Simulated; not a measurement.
Reactions of `BCC(Cl)Br`.

Isolated molecules relaxed with PBE0-D4/def2-TZVP; ΔE leaves out vibrations. CBS: MP2 limit from def2 TZ/QZ plus the TZ coupled-cluster correction, frozen cores. This one scheme is used for every species. Functionals use def2-TZVPP. For Br, Se outer-core shells are correlated without core-valence functions, which leaves a few kJ/mol of doubt a bond. Scalar relativity is left out up to krypton. One conformer a species, not always the lowest.

| reaction | r2SCAN-D4 (kcal/mol) | HF/CBS(def2) (kcal/mol) | CCSD(T)/CBS(def2) (kcal/mol) |
| --- | --- | --- | --- |
| `BCC(Cl)Br` + `N=CO` → `BN=CO` + `CC(Cl)Br` | -27.4 | -23.4 | -24.5 |
| `BCC(Cl)Br` + H₂ → `BCCCl` + HBr | -17.6 | -26.2 | -17.9 |
| `BCC(Cl)Br` + `N#CO` → `BCOC#N` + `ClCBr` | 12.0 | 7.5 | 13.5 |
| `BCC(Cl)Br` + HBr → `ClC(Br)Br` + `BC` | 11.3 | 14.0 | 12.1 |
| `BCC(Cl)Br` + `CN[SiH2][SiH3]` → `BN(C)[SiH2][SiH3]` + `CC(Cl)Br` | -35.9 | -33.3 | -36.4 |
| `BCC(Cl)Br` + `C1[SiH2][Se]1` → `BC1[SiH2][Se]1` + `CC(Cl)Br` | -10.0 | -7.2 | -9.6 |
| `BCC(Cl)Br` + `COC(O)S` → `BSC(O)OC` + `CC(Cl)Br` | -28.2 | -22.5 | -26.1 |
| `BCC(Cl)Br` → `CCB(Cl)Br` | -73.3 | -70.8 | -71.4 |
| `BCC(Cl)Br` + H–F → `BCC(F)Cl` + HBr | -0.5 | -4.5 | 3.9 |
| `BCC(Cl)Br` + H₂ → `BCCBr` + HCl | -19.4 | -27.4 | -20.4 |

Largest T1 diagnostic: 0.015, for `BN=CO`.

Wall-clock times of runs on species here: PBE0-D4/def2-TZVP vibrational analysis (17 runs), 0.15 s to 4.5 min each. They ran on 2 to 4 threads of various AMD EPYC and Arm Neoverse processors (where recorded). Some shared hosts; development build.
